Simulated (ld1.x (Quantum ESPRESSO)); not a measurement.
**Pseudopotential generation for Er (Z = 68): PAW, Wu–Cohen, scalar-relativistic.**

erbium, PAW, made with ld1.x (Quantum ESPRESSO) 7.5 (Wu–Cohen, scalar-relativistic). Core [Kr] 4d10, reference 4f12 5s2 5p6 5d0 6s2 6p0. Waves: 5s (bound): rcut 1.75, rcutus 2.10 bohr; 6s (bound): rcut 1.75, rcutus 2.10 bohr; 5p (bound): rcut 2.15, rcutus 2.45 bohr; 6p (bound, empty): rcut 2.15, rcutus 2.45 bohr; 5d (bound, empty): rcut 2.85, rcutus 3.25 bohr; 5d channel at 1.45 Ry: rcut 2.85, rcutus 3.25 bohr; 4f (bound): rcut 0.70, rcutus 0.80 bohr; 4f channel at 0.4 Ry: rcut 0.70, rcutus 0.80 bohr. Local part: all-electron potential smoothed inside 0.95 bohr (lloc = -1). Core correction: Bessel-smoothed model core inside 0.65 bohr. Augmentation charge: PSQ, inside the norm-conserving radii.

All-electron outer shells of the reference configuration (Wu–Cohen, scalar-relativistic, ld1.x):

| shell | level (eV) | outermost node (bohr) | outermost maximum (bohr) |
| --- | --- | --- | --- |
| 4p | -314.41 | 0.27 | 0.49 |
| 4d | -165.29 | 0.25 | 0.51 |
| 5s | -51.89 | 0.60 | 1.11 |
| 5p | -26.41 | 0.65 | 1.28 |
| 6s | -3.85 | 1.52 | 3.38 |
| 4f | -3.17 | – | 0.51 |
| 6p | -1.10 | 1.87 | 4.68 |
| 5d | -0.93 | 0.73 | 2.10 |

(1) Does this generation succeed?

Results:

(1) No. ld1.x (Quantum ESPRESSO) 7.5 stopped with "find_q: too many iterations": no Bessel wave vectors were found for the pseudised augmentation function at its matching radius.

Run time: the calculation behind this lasted 0.27 s of wall time on one thread (processor not recorded).
